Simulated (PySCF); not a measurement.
Someone meant to run HF/6-31G, IEF-PCM(water) (PySCF) on HFMgO (SMILES [OH][Mg][F]), singlet, geometry from GFN2-xTB (such geometries of metal compounds can be far from the true shape).

PySCF was given this input:
```python
from pyscf import gto, scf, solvent

mol = gto.Mole()
mol.atom = '''
    Mg   -0.04008855   -0.14652731   -0.49144867
    F     1.10128421    1.07540998   -0.12995143
    O    -1.05638264   -0.91052862    0.68392438
    H    -0.97943418   -0.63613309    1.59555189
'''
mol.basis = '6-31g'
mol.verbose = 4
mol.build()

mf = scf.RHF(mol)
mf.PCM()
mf.kernel()
```

What the program printed (banner, timings and long lists left out):

```
PySCF version 2.14.0

[INPUT] verbose = 4
[INPUT] num. atoms = 4
[INPUT] num. electrons = 30
[INPUT] charge = 0
[INPUT] spin (= nelec alpha-beta = 2S) = 0
[INPUT] symmetry False subgroup None
[INPUT] Mole.unit = angstrom
[INPUT] Symbol           X                Y                Z      unit          X                Y                Z       unit  Magmom
[INPUT]  1 Mg    -0.040088550000  -0.146527310000  -0.491448670000 AA   -0.075756380231  -0.276896485669  -0.928703390582 Bohr   0.0
[INPUT]  2 F      1.101284210000   1.075409980000  -0.129951430000 AA    2.081125542208   2.032230333824  -0.245572612196 Bohr   0.0
[INPUT]  3 O     -1.056382640000  -0.910528620000   0.683924380000 AA   -1.996273872345  -1.720649720378   1.292429768113 Bohr   0.0
[INPUT]  4 H     -0.979434180000  -0.636133090000   1.595551890000 AA   -1.850862357238  -1.202117318873   3.015156089632 Bohr   0.0

nuclear repulsion = 83.9007799387426
number of shells = 19
number of NR pGTOs = 94
number of NR cGTOs = 33
basis = 6-31g
ecp = {}

******** <class 'pyscf.scf.hf.RHF'> ********
method = RHF
initial guess = minao
damping factor = 0
level_shift factor = 0
DIIS = <class 'pyscf.scf.diis.CDIIS'>
diis_start_cycle = 1
diis_space = 8
diis_damp = 0
SCF conv_tol = 1e-09
SCF conv_tol_grad = None
SCF max_cycles = 50
direct_scf = True
direct_scf_tol = 1e-13
Set gradient conv threshold to 3.16228e-05
Initial guess from minao.
init E= -374.310008273168
  HOMO = -0.499403637470603  LUMO = -0.120202622646881  gap/eV = 10.31859
cycle= 1 E= -374.387431891278  delta_E= -0.0774  |g|= 0.795  |ddm|=  1.7
  HOMO = -0.32065251748858  LUMO = -0.0035778069202328  gap/eV = 8.62804
cycle= 2 E= -374.459377294429  delta_E= -0.0719  |g|= 0.52  |ddm|= 0.821
  HOMO = -0.44062898410882  LUMO = -0.00777470363463584  gap/eV = 11.77856
cycle= 3 E= -374.504833867327  delta_E= -0.0455  |g|= 0.0258  |ddm|= 0.303
  HOMO = -0.432050359117645  LUMO = -0.00717193696682861  gap/eV = 11.56153
cycle= 4 E= -374.505288412093  delta_E= -0.000455  |g|= 0.00909  |ddm|= 0.0473
  HOMO = -0.433824118397058  LUMO = -0.00721964438675382  gap/eV = 11.60850
cycle= 5 E= -374.50533749776  delta_E= -4.91e-05  |g|= 0.00449  |ddm|= 0.0134
  HOMO = -0.432809448065914  LUMO = -0.0072562136962282  gap/eV = 11.57989
cycle= 6 E= -374.505354459225  delta_E= -1.7e-05  |g|= 0.000945  |ddm|= 0.0105
  HOMO = -0.432759059256537  LUMO = -0.00731160757481275  gap/eV = 11.57701
cycle= 7 E= -374.505355531341  delta_E= -1.07e-06  |g|= 0.000145  |ddm|= 0.00337
  HOMO = -0.432730438927811  LUMO = -0.00730864483392013  gap/eV = 11.57632
cycle= 8 E= -374.505355550216  delta_E= -1.89e-08  |g|= 3.37e-05  |ddm|= 0.000401
  HOMO = -0.432721652665971  LUMO = -0.00730713833362984  gap/eV = 11.57612
cycle= 9 E= -374.505355551345  delta_E= -1.13e-09  |g|= 6.77e-06  |ddm|= 8.92e-05
  HOMO = -0.432721296071919  LUMO = -0.00730733340881562  gap/eV = 11.57610
cycle= 10 E= -374.505355551391  delta_E= -4.61e-11  |g|= 1.18e-06  |ddm|= 1.88e-05
  HOMO = -0.432721273085793  LUMO = -0.00730742944684826  gap/eV = 11.57610
Extra cycle  E= -374.505355551392  delta_E= -2.27e-13  |g|= 5.3e-07  |ddm|= 1.89e-06
converged SCF energy = -374.505355551392
```

Q: Why isn't this the intended calculation, and what should change?

A: mf.PCM() returns a new object, which wasn't kept. The run ends without an error, but with the wrong result: -374.50536 Eh against -374.55631 Eh for the correct input (31.97 kcal/mol). Mend: mf = mf.PCM().
```diff
 mf = scf.RHF(mol)
-mf.PCM()
+mf = mf.PCM()
+mf.with_solvent.method = 'IEF-PCM'
+mf.with_solvent.eps = 78.3553
 mf.kernel()
```
